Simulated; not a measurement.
System: B₂O₂, charge 0, singlet. B2O2 (oxo(oxoboranyl)borane, SMILES O=BB=O).
B3LYP-D3(BJ)/def2-TZVP minimum from the program:
```xyz
4

O      0.0000     0.0000    -2.0159
B      0.0000     0.0000    -0.8179
B      0.0000     0.0000     0.8179
O      0.0000     0.0000     2.0159
```

Total energies in hartree. Open shells are spin-unrestricted; no spin-orbit coupling. Correlated methods leave the cores frozen. No relativity. Where a partner has so few electrons that a lower coupled-cluster level is exact, that level stands in.

```csv
species,HF/cc-pVTZ,CCSD(T)/cc-pVTZ,HF/cc-pVQZ,CCSD(T)/cc-pVQZ,CCSDT(Q)/cc-pVTZ
"1: B2O2 (oxo(oxoboranyl)borane, SMILES O=BB=O)",-199.25524,-199.92451,-199.26974,-199.98300,-199.92713
2: O (triplet),-74.81176,-74.97396,-74.81729,-74.99357,-74.97430
3: B (doublet),-24.53207,-24.59810,-24.53297,-24.60084,-24.59852
```

**Question.** Work out the enthalpy of formation at 298 K (by atomisation, with harmonic B3LYP-D3(BJ) thermal terms and the atoms' measured values of the G2/97 table; no spin-orbit terms) in kcal/mol: take Hartree-Fock from cc-pVQZ, extrapolate the CCSD(T) correlation energy as X^-3 (X = 3, 4), and add CCSDT(Q) - CCSD(T) in cc-pVTZ. The further terms named in the bracket sum to +0.63686 hartree. 1 hartree = 627.51 kcal/mol.

**Answer.** 
Species 1: correlation (64·(-0.71326) - 27·(-0.66927))/37 = -0.74536; step -0.00262; E1 = -199.26974 + (-0.74536) + (-0.00262) = -200.01772
Species 2: correlation (64·(-0.17628) - 27·(-0.16220))/37 = -0.18655; step -0.00034; E2 = -74.81729 + (-0.18655) + (-0.00034) = -75.00418
Species 3: correlation (64·(-0.06787) - 27·(-0.06603))/37 = -0.06921; step -0.00042; E3 = -24.53297 + (-0.06921) + (-0.00042) = -24.60260
+1·E1 -2·E2 -2·E3 +0.63686 = -0.16730 hartree = -105.0 kcal/mol. Measured: -108.7 kcal/mol, -454.8 kJ/mol (CRC Handbook, as tabulated in the package chemicals); atomic spin-orbit terms, which the calculations lack, would raise the computed values. The composite differs from it by +3.7 kcal/mol; core, relativistic and spin-orbit terms are not in it. Part of the gap may also come from the tabulated values, for the molecule or for the boron atom (which enters twice); the molecule's value was not checked at its source.
